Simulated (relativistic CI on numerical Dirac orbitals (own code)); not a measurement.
Line list: Electric-dipole lines, Cn⁸³⁺

Method of calculation: Dirac-Coulomb-Breit CI, KLI orbitals optimised for each configuration, a model potential for QED, unscaled Slater integrals (own radial code, finite nucleus).

CI space (outside the closed core [Ar]): 3d¹⁰4s, 3d¹⁰4p, 3d¹⁰4d, 3d¹⁰4f, 3d¹⁰5s, 3d¹⁰5p, 3d¹⁰5d, 3d⁹4s², 3d¹⁰5f, 3d¹⁰5g, 3d⁹4p², 3d⁸4s4p², 3d⁹4p4d, 3d¹⁰6s, 3d⁹4s4p, 3d⁸4s4d². Levels of other configurations are missing.

```csv
λ vac (nm),Lower,Upper,A (s⁻¹),E lower (eV),E upper (eV)
0.43023,3d¹⁰4p ²P°3/2 [3],3d¹⁰5d ²D5/2 [13],6.40e+13,1188.40,4070.23
0.45482,3d¹⁰4d ²D3/2 [4],3d¹⁰5f ²F°5/2 [18],1.22e+14,1474.33,4200.32
0.48036,3d¹⁰4d ²D5/2 [5],3d¹⁰5f ²F°7/2 [19],1.32e+14,1650.42,4231.49
0.52430,3d¹⁰4f ²F°5/2 [6],3d¹⁰5g ²G7/2 [20],2.26e+14,1939.00,4303.76
0.53381,3d¹⁰4f ²F°7/2 [7],3d¹⁰5g ²G9/2 [21],2.29e+14,1995.77,4318.42
0.59436,3d¹⁰4p ²P°3/2 [3],3d¹⁰5s ²S1/2 [8],9.31e+13,1188.40,3274.41
0.96927,3d⁹4p² ²D5/2 [22],3d⁹4p4d ²D°5/2 [60],4.28e+13,4335.58,5614.73
0.97349,3d⁹4p² ²D5/2 [22],3d⁹4p4d ²F°7/2 [59],4.15e+13,4335.58,5609.18
0.97391,3d⁹4p² ²D3/2 [28],3d⁹4p4d ²F°5/2 [83],4.21e+13,4811.19,6084.25
0.97446,3d⁹4p² ²D5/2 [22],3d⁹4p4d ²P°3/2 [58],4.13e+13,4335.58,5607.92
0.97848,3d⁹4p² ²G9/2 [41],3d⁹4p4d ²H°11/2 [105],3.23e+13,5313.94,6581.05
0.97904,3d¹⁰4p ²P°1/2 [2],3d¹⁰4d ²D3/2 [4],3.08e+13,207.94,1474.33
1.0219,3d⁹4s4p ⁴F°9/2 [30],3d⁹4p² ⁴F9/2 [94],2.23e+13,5086.23,6299.48
1.0296,3d⁹4s² ²D5/2 [11],3d⁹4s4p ²D°5/2 [37],3.64e+13,3921.20,5125.34
1.0298,3d⁹4s4p ⁴D°5/2 [14],3d⁹4p² ⁴D7/2 [38],2.04e+13,4102.37,5306.32
1.0326,3d⁹4s² ²D5/2 [11],3d⁹4s4p ²P°3/2 [36],3.65e+13,3921.20,5121.90
1.0334,3d⁹4s² ²D3/2 [23],3d⁹4s4p ²F°5/2 [56],3.61e+13,4394.53,5594.27
1.0343,3d⁹4s² ²D5/2 [11],3d⁹4s4p ²F°7/2 [35],3.63e+13,3921.20,5119.91
1.0358,3d⁹4s4p ²F°5/2 [25],3d⁹4p² ²G7/2 [74],2.60e+13,4590.96,5787.96
1.0362,3d⁹4s4p ²F°7/2 [15],3d⁹4p² ²G9/2 [41],2.60e+13,4117.40,5313.94
1.0433,3d¹⁰4s ²S1/2 [1],3d¹⁰4p ²P°3/2 [3],2.68e+13,0.00,1188.40
1.0511,3d⁹4s4p ²F°7/2 [35],3d⁹4p² ⁴F9/2 [94],2.69e+13,5119.91,6299.48
2.0420,3d¹⁰5p ²P°1/2 [9],3d¹⁰5d ²D3/2 [12],9.51e+12,3375.79,3982.95
2.1772,3d¹⁰5s ²S1/2 [8],3d¹⁰5p ²P°3/2 [10],7.88e+12,3274.41,3843.88
2.6682,3d¹⁰4d ²D3/2 [4],3d¹⁰4f ²F°5/2 [6],1.46e+12,1474.33,1939.00
2.6835,3d¹⁰4p ²P°3/2 [3],3d¹⁰4d ²D5/2 [5],2.13e+12,1188.40,1650.42
3.5901,3d¹⁰4d ²D5/2 [5],3d¹⁰4f ²F°7/2 [7],6.50e+11,1650.42,1995.77
5.4775,3d¹⁰5p ²P°3/2 [10],3d¹⁰5d ²D5/2 [13],7.05e+11,3843.88,4070.23
5.7039,3d¹⁰5d ²D3/2 [12],3d¹⁰5f ²F°5/2 [18],5.31e+11,3982.95,4200.32
7.6884,3d¹⁰5d ²D5/2 [13],3d¹⁰5f ²F°7/2 [19],2.36e+11,4070.23,4231.49
```

Terms are leading LS components. Brackets give the number of a level in order of energy, since labels repeat. The list gives strong lines, with weight on those to low levels, without lines whose two gauges differ by over a factor of 2.5, among the lowest 166 of 912 levels, so that lines to higher ones, which can be the strongest, are missing. Levels whose partners in the same complex of configurations lie outside the list can be far off, and so can their lines. Rates are taken at the computed energies, electric ones in the length gauge.

At this charge energies of transitions that change n are usually good to better than 1 %, and those within a shell (Δn = 0) to a few per cent.

LS names give the leading component of a level, which can be under half, so a name can repeat, a term be missing and a line seem to break the LS rules.

Time and hardware: the run behind this took 1.1 s on one thread (processor not recorded).
